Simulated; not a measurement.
Consider the formal exchange of groups at the In–C bond: `C[CH](C)[InH2]` + `CC(C)(C)C[SiH3]` → `[SiH3][CH2][InH2]` + `CC(C)C(C)(C)C`.

Isolated molecules relaxed with PBE0-D4/def2-TZVP; ΔE leaves out vibrations. CBS: MP2 limit from def2 TZ/QZ plus the TZ coupled-cluster correction, frozen cores. DFT in def2-TZVPP. HSE06 is defined as in plane-wave codes. Elements past krypton have def2 core potentials. For In outer-core shells are correlated without core-valence functions, which leaves a few kJ/mol of doubt a bond.

```
         level  ΔE (eV)
      HSE06-D4    -0.36
MP2/def2-TZVPP    -0.43
```

Problem. What does CCSD(T)/CBS give? (Best estimate.)

Solution. The program gave: -0.39 eV. The listed levels differ from it by 0.03, -0.04 eV.

Largest T1 diagnostic among the species: 0.013.

From PBE to PBE0 (25 % exact exchange), in def2-TZVPP and without D4, ΔE moves by −0.05 eV. In def2-TZVPP, CCSD(T) changes the Hartree–Fock value by −0.04 eV (the triples alone add −0.01 eV) and MP2 changes it by −0.06 eV. Leaving LDA and LC-ωPBE aside and taking each functional with its dispersion term where it has one, the values, not all of them listed here, spread over 0.13 eV, from B97M-V to BLYP-D4. LDA lies −0.09 eV from PBE without D4.

CCSD(T)/CBS has its own doubt, a few kJ/mol and more with outer-core shells, so smaller differences from it don't rank the levels.

Wall-clock times of runs on species here (10 to 23 atoms): HSE06-D4/def2-TZVPP single point, 2.6 s on one NVIDIA H100 GPU, with 3 threads; PBE0-D4/def2-TZVP vibrational analysis (2 runs), 3.3 to 10 min each on 2 threads. The processor was Arm Neoverse V1 (where recorded). Some hosts and some GPUs were shared, and the program was a development build.
